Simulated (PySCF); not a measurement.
Species: sum formula H$_{3}$OF, charge 0, multiplicity 1. 
Coordinates optimised at B3LYP-D3(BJ)/def2-TZVP (unnamed code):
```xyz
5

F      0.4907     0.3324    -1.2712
H      0.0969     0.1289    -0.4371
O     -0.5016    -0.2696     1.0929
H     -0.3958    -1.1993     1.3235
H     -0.1045     0.2356     1.8112
```
Charge 0, spin multiplicity 1.

Dispersion corrections to the total energy (kcal/mol) from the dftd3 and dftd4 libraries through PySCF: D3(BJ) without and D4 with the three-body term, each with the damping fitted for the functional named.

```tsv
functional	D3(BJ)	D4
revPBE	-1.81	-1.86
BP86	-0.87	-0.58
B2GP-PLYP	(withheld)	-0.19
BLYP	(withheld)	-1.07
PW6B95	-0.24	(withheld)
TPSS	-0.78	-0.63
CAM-B3LYP	-0.42	-0.37
```

Some entries are withheld; supply them.


- B2GP-PLYP, D3(BJ): -0.27
- BLYP, D3(BJ): -1.29
- PW6B95, D4: -0.38
